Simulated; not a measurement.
Ionisation of neutral einsteinium, [Rn] 5f11 7s2, to [Rn] 5f11 7s1 as the strength of local exchange is varied. Calculated with a radial shooting solver on a logarithmic mesh with Libxc functionals: non-relativistic Kohn-Sham, Slater X-alpha exchange (alpha = 2/3 is LDA exchange), no correlation, spin-polarised, spherical densities, point nucleus; open shells are filled with parallel spins first (spin-orbit coupling, left out, can overturn this in heavy ions); relativity is left out, which matters for an element this heavy.

| alpha | E(Es) (hartree) | exchange (hartree) | IE (eV) | -e of the level emptied (eV) | <r> of it (bohr) |
|---|---|---|---|---|---|
| 0.601 | -30482.0141 | -422.9492 | 4.239 | 2.378 (7s) | 4.867 |
| 0.654 | -30519.3363 | -460.8373 | 4.435 | 2.582 (7s) | 4.784 |
| 0.667 | -30528.4981 | -470.1451 | 4.484 | 2.634 (7s) | 4.764 |
| 0.815 | -30633.0042 | -576.5130 | 5.058 | 3.244 (7s) | 4.551 |
| 0.817 | -30634.4190 | -577.9555 | 5.066 | 3.252 (7s) | 4.548 |
| 0.897 | -30691.0662 | -635.7642 | 5.392 | 3.603 (7s) | 4.443 |
| 0.899 | -30692.4838 | -637.2122 | 5.400 | 3.612 (7s) | 4.441 |

NIST Atomic Spectra Database: 6.368 eV (measured). The central value is not met in this range of alpha. Relativity is left out here, which matters for elements this heavy. Open shells are spherical and high-spin; term and fine-structure splittings are not resolved.

Timing: 14 timed runs behind this took 0.34 to 0.36 s of wall time each (median 0.34 s), on one thread (processor not recorded).
